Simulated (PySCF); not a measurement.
**Po⁺ (polonium, charge +1) across methods**

[Xe] 4f14 5d10 6s1 6p4, high-spin 4P determinant (an excited configuration). All numbers are calculated (PySCF 2.14, the spin-free X2C one-electron Hamiltonian (Gaussian nucleus), in x2c-TZVPPall (11s7p6d3f, 83 functions)).

| method | E (hartree) | mean ε 6s α (eV) | mean ε 6p α (eV) | mean ε 6p β (eV) | Σ⟨r²⟩ (bohr²) | ⟨S²⟩ |
| --- | --- | --- | --- | --- | --- | --- |
| wB97M-V | -22195.73 | -31.529 | -17.957 | -15.393 | 64.50 | 3.755 |
| revPBE | -22197.71 | -26.678 | -14.560 | -12.629 | 64.36 | 3.755 |
| PBE0 | -22196.82 | -28.853 | -15.839 | -13.431 | 64.34 | 3.755 |
| LDA | -22183.92 | -26.944 | -14.697 | -12.946 | 64.33 | 3.752 |
| UHF | -22190.83914 | -34.359 | -18.910 | -14.386 | 65.19 | 3.768 |
| r2SCAN | -22197.05 | -27.659 | -15.072 | -12.733 | 64.33 | 3.759 |
| r2SCANh | -22196.94 | -28.422 | -15.522 | -13.019 | 64.33 | 3.760 |
| PBE | -22197.13 | -26.719 | -14.585 | -12.708 | 64.41 | 3.754 |

Spin-orbit coupling is strong in this species (close to jj coupling), so the high-spin LS determinant is a model state, not a physical level.
